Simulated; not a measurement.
Values are calculated unless marked as measured or tabulated.
Question: These are the eigenvalues of the occupied orbitals of an atom or ion with whole-number occupations (Ry). Level of theory: Dirac Kohn-Sham, PBE, spin-unpolarised, spherical densities, point nucleus (a radial shooting solver on a logarithmic mesh with Libxc functionals).

| orbital | eigenvalue |
|---|---|
| 1s1/2 | -12045.87 |
| 2s1/2 | -2907.962 |
| 2p1/2 | -2845.527 |
| 2p3/2 | -2328.595 |
| 3s1/2 | -1178.805 |

Which element is it, and in what charge state? The configuration may be excited. Open shells, if any, are shared by 2j + 1.

Answer: Z = 103, lawrencium, charge +91: Lr91+ in [Ne] 3s2. The list shows which subshells hold electrons but not how many an open one holds; the 1s level, -6022.9 hartree, gives Z - s = 109.8 by -(Z - s)^2/2, which with screening and relativity narrows Z to a few neighbours, and the depths of the outer levels then fix element, charge and occupations together.

Time and hardware: the run behind this took 0.04 s on one thread (processor not recorded).
